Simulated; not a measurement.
The numbers below are computed, except where a source is named.
Problem. At3+, 82 electrons, occupied as [Xe] 4f12.5 5d10 6s2 6p3.5 (fractional occupations, a model configuration). Code: a radial shooting solver on a logarithmic mesh with Libxc functionals. Model: non-relativistic Kohn-Sham, PBE, spin-polarised, spherical densities, point nucleus; open shells are filled with parallel spins first (spin-orbit coupling, left out, can overturn this in heavy ions); relativity is left out, which matters for an element this heavy. Some entries of the table are withheld. Estimate them.

| orbital | occ. | eigenvalue (eV) | <r> (bohr) |
|---|---|---|---|
| 1s up | 1 | -85224.30 | 0.01780 |
| 1s down | 1 | -85224.24 | 0.01780 |
| 2s up | 1 | -14550.10 | 0.07475 |
| 2s down | 1 | -14549.96 | 0.07475 |
| 2p up | 3 | -14034.50 | 0.06310 |
| 2p down | 3 | -14034.38 | 0.06310 |
| 3s up | 1 | -3587.730 | 0.1874 |
| 3s down | 1 | -3585.792 | 0.1873 |
| 3p up | 3 | -3340.504 | 0.1781 |
| 3p down | 3 | -3338.741 | 0.1781 |
| 3d up | 5 | -2878.809 | 0.1549 |
| 3d down | 5 | -2877.549 | 0.1549 |
| 4s up | 1 | -878.2772 | 0.4043 |
| 4s down | 1 | -876.1384 | 0.4044 |
| 4p up | 3 | -767.9181 | 0.4054 |
| 4p down | 3 | -765.7761 | 0.4056 |
| 4d up | 5 | -563.6792 | 0.4054 |
| 4d down | 5 | -561.5014 | 0.4057 |
| 4f up | 7 | -285.5603 | 0.4010 |
| 4f down | 5.5 | -283.1857 | 0.4016 |
| 5s up | 1 | -194.2700 | 0.8604 |
| 5s down | 1 | -193.6138 | 0.8613 |
| 5p up | 3 | -154.1940 | 0.9075 |
| 5p down | 3 | -153.5866 | 0.9081 |
| 5d up | 5 | -86.2841 | (1) |
| 5d down | 5 | -85.6649 | (2) |
| 6s up | 1 | -46.2973 | 1.958 |
| 6s down | 1 | -44.2538 | 1.954 |
| 6p up | 3 | -35.7670 | (3) |
| 6p down | 0.5 | -33.6723 | (4) |

Solution. 
(1) 5d up <r> (bohr): 1.048
(2) 5d down <r> (bohr): 1.046
(3) 6p up <r> (bohr): 2.187
(4) 6p down <r> (bohr): 2.201

Cost: the run behind this took 0.33 s on one thread (processor not recorded).
